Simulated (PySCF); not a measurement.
**Spinor energies of At(56+) (astatine, charge +56)**

Start: [Ar] 3d10 4s1; 4s1/2 filled at m_j = +1/2. Calculated with PySCF 2.14 in an uncontracted even-tempered set (16 s from 9.2 bohr⁻², ratio 2.8; 13 p from 12 bohr⁻², ratio 2.8; 8 d from 21 bohr⁻², ratio 2.8; 4 f from 47 bohr⁻², ratio 3): generalised Hartree-Fock with the X2C-1e Hamiltonian and a Gaussian nucleus; one run each with spin-orbit coupling (SO) switched off, then screened by Boettger's factors.

| spinor shell | electrons | ε, spin-free (eV) | ε, screened SO (eV) | weight of nominal j (screened SO) | rms radius, screened SO (bohr) |
| --- | --- | --- | --- | --- | --- |
| 1s1/2 | 2 | -99597.8 | -99552.9 | 1.000 | 0.0172 |
| 2s1/2 | 2 | -20854.6 | -20841.2 | 1.000 | 0.0693 |
| 2p1/2 | 2 | -18253.1 | -20156.6 | 1.000 | 0.0584 |
| 2p3/2 | 4 | -18253.1 | -17538.9 | 1.000 | 0.0670 |
| 3s1/2 | 2 | -7418.2 | -7414.5 | 1.000 | 0.175 |
| 3p1/2 | 2 | -6663.5 | -7116.4 | 1.000 | 0.166 |
| 3p3/2 | 4 | -6663.5 | -6490.1 | 1.000 | 0.181 |
| 3d3/2 | 4 | -5949.9 | -6028.9 | 1.000 | 0.157 |
| 4s1/2 | 1 | -3627.8 | -3627.0 | 1.000 | 0.358 |

Task: Where does 3d5/2 lie, and what is the 3d spin-orbit splitting (screened SO)?

Result: At -5896.1 eV, 132.84 eV above 3d3/2.

```
   quantity     spin-free   screened SO
E (hartree)  -20319.48267  -20365.92004
        M_J           1/2           1/2
       ⟨J²⟩         0.750         0.750
       ⟨L²⟩         0.000         0.116
       ⟨S²⟩         0.750         0.866
```

Each row is a mean over spinors that exchange with the open shell spreads, by up to 7.282 eV (3s1/2).

Breit and QED terms are absent; they matter most for the inner s and p1/2 levels.

Densities and radii are taken from the X2C orbitals without a picture-change correction, which distorts them close to the nucleus.

Without spin-orbit coupling the j labels of p, d and f shells carry no meaning; the spin-free column gives the mean over the occupied spinors of each nl shell.
